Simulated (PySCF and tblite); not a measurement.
## Conformer ensemble of C6H13N, numbered as in [NH2:1][CH:2]1[CH2:3][CH2:4][CH2:5][CH2:6][CH2:7]1

Level: PBE0-D3(BJ)/def2-TZVP (IEF-PCM, chloroform)//PBE0-D3(BJ)/def2-SVP, thermal terms from GFN2-xTB, symmetry numbers and mirror pairs counted. Conformers within 3 kcal/mol (GFN2-xTB free energy) were kept, 8 at most. GIAO shieldings: WP04/pcSseg-1 (IEF-PCM, chloroform). Couplings: B3LYP/pcSseg-1 with pcJ-1 on H (gas phase; spin-dipole term only for pairs with B, N, F, Si or P). Couplings are for ¹H. Shifts are against TMS (¹H), TMS (¹³C), NH3 (¹⁵N) at the same level; of two unlike H on one atom, a is the less shielded. Programs: PySCF with density fitting and tblite.

Torsions listed: H1–N1–C2–C3. The 6-ring runs over atoms 2–3–4–5–6–7. Of a mirror pair one member is shown.

```json
{"conformer": "1", "shape": "6-ring chair (all substituents equatorial); -179°", "symmetry": "C1 (pair)", "E(GFN2) kcal/mol": "0.00", "E(DFT) kcal/mol": "0.00", "G(298.15 K) kcal/mol": "0.00", "weight %": "57.0", "dipole D": "1.62"}
{"conformer": "2", "shape": "6-ring chair (all substituents equatorial); -61°", "symmetry": "Cs", "E(GFN2) kcal/mol": "0.88", "E(DFT) kcal/mol": "0.03", "G(298.15 K) kcal/mol": "0.27", "weight %": "36.2", "dipole D": "1.53"}
{"conformer": "3", "shape": "6-ring chair (N1 axial); 180°", "symmetry": "C1 (pair)", "E(GFN2) kcal/mol": "1.08", "E(DFT) kcal/mol": "1.42", "G(298.15 K) kcal/mol": "1.52", "weight %": "4.3", "dipole D": "1.60"}
{"conformer": "4", "shape": "6-ring chair (N1 axial); -61°", "symmetry": "Cs", "E(GFN2) kcal/mol": "1.35", "E(DFT) kcal/mol": "1.49", "G(298.15 K) kcal/mol": "1.85", "weight %": "2.5", "dipole D": "1.50"}
```

Weights (%) against temperature:

| T (K) | 1 | 2 | 3 | 4 | S(mix) cal/mol/K |
| --- | --- | --- | --- | --- | --- |
| 200 | 58.2 | 39.7 | 1.3 | 0.8 | 2.36 |
| 250 | 57.9 | 37.8 | 2.7 | 1.6 | 2.52 |
| 298.15 | 57.0 | 36.2 | 4.3 | 2.5 | 2.67 |
| 350 | 55.8 | 34.7 | 6.1 | 3.5 | 2.80 |
| 400 | 54.5 | 33.4 | 7.8 | 4.3 | 2.91 |

Averaged shifts at 298.15 K. ¹H: 2.26 (H2, 1H), 1.48 (H3a/H7a, 2H), 1.46 (H4a/H6a, 2H), 1.34 (H5a, 1H), 1.14 (H4b/H6b, 2H), 1.02 (H5b, 1H), 0.87 (H3b/H7b, 2H) ppm. ¹³C: 55.0 (C2), 39.5 (C3/C7), 29.8 (C5), 29.3 (C4/C6) ppm. ¹⁵N: 50.3 (N1) ppm.

Averaged couplings (Hz): ²J(H1,H1) -10.8, ³J(H1,H2) 6.9, ³J(H2,H3b) 10.9, ³J(H2,H3a) 4.3, ⁴J(H2,H4a) -0.7, ²J(H3b,H3a) -14.3, ³J(H3b,H4b) 13.7, ³J(H3b,H4a) 4.2, ⁴J(H3b,H5a) -0.5, ⁴J(H3b,H7a) -0.5, ³J(H3a,H4b) 4.0, ³J(H3a,H4a) 4.3, ⁴J(H3a,H5a) 1.2, ⁴J(H3a,H5b) -0.6, ⁴J(H3a,H7a) 1.9, ²J(H4b,H4a) -15.0, ³J(H4b,H5a) 4.2, ³J(H4b,H5b) 13.5, ⁴J(H4b,H6a) -0.6, ³J(H4a,H5a) 3.9, ³J(H4a,H5b) 4.2, ⁴J(H4a,H6a) 1.6, ²J(H5a,H5b) -14.8.

Coordinates of conformer 1 (Å):

```xyz
20

N     2.428   -0.708    0.197
C     1.025   -0.419    0.433
C     0.175   -1.617    0.017
C    -1.310   -1.388    0.270
C    -1.807   -0.113   -0.406
C    -0.974    1.094    0.012
C     0.511    0.856   -0.244
H     3.002    0.083    0.484
H     2.588   -0.818   -0.805
H     0.899   -0.290    1.526
H     0.339   -1.800   -1.063
H     0.540   -2.513    0.543
H    -1.484   -1.311    1.358
H    -1.893   -2.258   -0.074
H    -2.871    0.055   -0.176
H    -1.741   -0.236   -1.502
H    -1.129    1.286    1.089
H    -1.315    2.001   -0.514
H     0.688    0.763   -1.333
H     1.107    1.721    0.095
```

H on N, O and S are left out: they exchange, and hydrogen bonds move them by several ppm. Unscaled ¹⁵N shifts at such levels can be off by tens of ppm; differences between conformers or isomers are more reliable. Shifts are unscaled: against experiment ¹³C can be off by 15 ppm or more and ¹H by 0.8 ppm.

Search and properties took 6.8 min on 1 thread of Intel Xeon Platinum 8559C, shared host (rough), launched as `OMP_NUM_THREADS=1 python ens_run.py task.json out`.


¹⁵N shifts are against a computed isolated NH3 molecule, about 20 ppm from the liquid.